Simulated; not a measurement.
Q: Charge is removed step by step from the 4s1/2 level of Ag2+, starting from [Kr] 4d9. Calculated with a radial shooting solver on a logarithmic mesh with Libxc functionals: Dirac Kohn-Sham, PBE, spin-unpolarised, spherical densities, finite nucleus; open shells fill j = l - 1/2 first; Fermi nuclear charge, rms radius 4.5454 fm. At the starting occupation the eigenvalue is -117.50 eV. Estimate the energy to remove one whole electron from this level, the eigenvalue at the end, and how far E(n) bends from a straight line.

A: Delta-SCF 126.41 eV; final eigenvalue -135.59 eV; the deviation from the straight line is -2.262 eV at 0.5 electron removed, the largest on the grid computed. Slater's transition state (half an electron removed) gives 126.34 eV. Integrating minus the eigenvalue over the occupation (Janak's theorem) gives 126.41 eV. The mean slope of the eigenvalue, de/dn, is 18.1 eV per electron.

Run times: 9 timed runs behind this took 0.07 to 0.08 s of wall time each (median 0.08 s), on one thread (processor not recorded).
